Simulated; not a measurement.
Species: Nd20+. Configuration: [Kr] 4d4 (the NIST ground configuration).

Calculated with a radial shooting solver on a logarithmic mesh with Libxc functionals: scalar-relativistic Kohn-Sham, Wu-Cohen GGA, spin-polarised, spherical densities, finite nucleus; open shells are filled with parallel spins first (spin-orbit coupling, left out, can overturn this in heavy ions); Fermi nuclear charge, rms radius 4.9123 fm.

Energy parts (eV):
part                      energy
total                 -257448.90
kinetic                274273.29
electron-nucleus      -603521.16
Hartree                 77288.04
exchange-correlation    -5489.08

Orbitals (lengths in bohr, moments of r in powers of bohr):
orbital	occ.	eigenvalue (eV)	<r^2>
1s up	1	-43934.44	0.0007602
1s down	1	-43934.39	0.0007602
2s up	1	-7560.846	0.01203
2s down	1	-7558.178	0.01203
2p up	3	-6818.189	0.009616
2p down	3	-6816.071	0.009613
3s up	1	-2048.566	0.08033
3s down	1	-2047.113	0.08023
3p up	3	-1814.330	0.08013
3p down	3	-1812.730	0.08001
3d up	5	-1491.627	0.06752
3d down	5	-1489.317	0.06745
4s up	1	-784.0798	0.3683
4s down	1	-776.4051	0.3686
4p up	3	-701.8420	0.3981
4p down	3	-694.2174	0.3988
4d up	4	-585.2127	0.4302
4d down	0	-577.7138	0.4320
5s up	0	-402.3104	1.232
5s down	0	-398.7155	1.243
5p up	0	-368.4918	1.356
5p down	0	-365.1675	1.368

The highest occupied level is 4d up at -585.21 eV. Summed over all electrons, <r^2> = 6.248 bohr^2, which gives a Langevin (diamagnetic) susceptibility term of -4.95 x 10^-6 cm^3/mol.

Run time: the calculation behind this took 0.2 s (wall time) on one thread (processor not recorded).
